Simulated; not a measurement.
Correlation energies of C₂H₇NSi (`C/N=C\[SiH3]`) by basis set

Cartesian coordinates in Å:
```
C 1.621 -0.076 -0.315
N 0.842 -1.151 0.233
C -0.397 -0.984 0.435
Si -1.454 0.566 0.105
H 2.431 0.163 0.380
H 2.092 -0.418 -1.241
H 1.056 0.844 -0.527
H -0.924 -1.848 0.855
H -1.452 0.931 -1.337
H -0.973 1.733 0.891
H -2.842 0.241 0.521
```

Total charge 0; spin multiplicity 1. The structure was optimised at the PBE0-D4/def2-TZVP level. Frozen core, restricted reference. CBS rows extrapolate triple and quadruple zeta; past MP2 they add the triple-zeta difference.

```tsv
basis	HF (Eh)	MP2 corr.
def2-SVP	-422.95923	-0.54168
def2-TZVPP	-423.21436	-0.66650
def2-QZVPP	-423.22974	-0.71082
```

(1) Estimate the CCSD correlation energy and the (T) correction in each basis where they were run (hartree).

## Answers

(1) 
```
     basis  CCSD corr.       (T)
  def2-SVP    -0.59550  -0.01964
def2-TZVPP    -0.71215  -0.03020
 CBS(def2)    -0.78929     as TZ
```

Wall-clock times of runs on this molecule (11 atoms): PBE0-D4/def2-SVP single point, 1.4 s; PBE0-D4/def2-QZVPP single point, 11 s; PBE0-D4/def2-TZVP relaxation, 24 s; PBE0-D4/def2-TZVP vibrational analysis, 3.1 min. They ran on 2 threads of Arm Neoverse V1. The hosts were shared, and the program was a development build.
